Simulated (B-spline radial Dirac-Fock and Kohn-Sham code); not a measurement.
**Energy-loss ionisation edge L2 (2p1/2) of Mo**

System: the free molybdenum atom, [Kr] 4d5 5s1. The computed values come from a radial atomic solver: the first Born approximation with generalised oscillator strengths from a Dirac-Hartree-Slater potential (longitudinal and transverse terms; continuum final states only, so no white lines or fine structure). The edge is taken at 2625.0 eV (tabulated value).

Input of the calculation (task.json; shells as n, l, electrons):

```json
{"items": [{
  "Z": 42,
  "q": 0,
  "cfg": [[1, 0, 2], [2, 0, 2], [2, 1, 6], [3, 0, 2], [3, 1, 6], [3, 2, 10], [4, 0, 2], [4, 1, 6], [4, 2, 5], [5, 0, 1]],
  "A": 98,
  "rrms": 4.4091,
  "do": "eels",
  "beams": [[60, 5], [60, 10], [60, 20], [80, 5], [80, 10], [100, 5], [120, 10], [120, 20], [120, 100], [200, 5], [200, 50], [200, 100], [300, 10], [300, 20]],
  "edges": {"L2": 2625.0}
}]}
```

Run with: `python xray2_run.py task.json out`

Edge shape dσ/dE in barn per eV:

```
E − edge (eV)  60 kV, 5 mrad  80 kV, 10 mrad  100 kV, 5 mrad
            1         0.0159          0.0788          0.0275
            3         0.0171          0.0844          0.0294
            6         0.0181          0.0894          0.0312
           10         0.0190          0.0938          0.0327
           15         0.0196          0.0970          0.0338
           20         0.0199          0.0983          0.0342
           30         0.0196          0.0969          0.0337
           40         0.0189          0.0939          0.0327
           50         0.0184          0.0913          0.0317
           65         0.0178          0.0885          0.0307
           80         0.0174          0.0863          0.0300
          100         0.0167          0.0833          0.0289
          125         0.0159          0.0793          0.0274
          150         0.0152          0.0757          0.0262
          200         0.0138          0.0693          0.0239
          250         0.0126          0.0632          0.0217
          300         0.0115          0.0578          0.0198
```

For the first setting the maximum lies 20 eV above the edge. The intensity 300 eV above the edge is 58 % of the maximum.
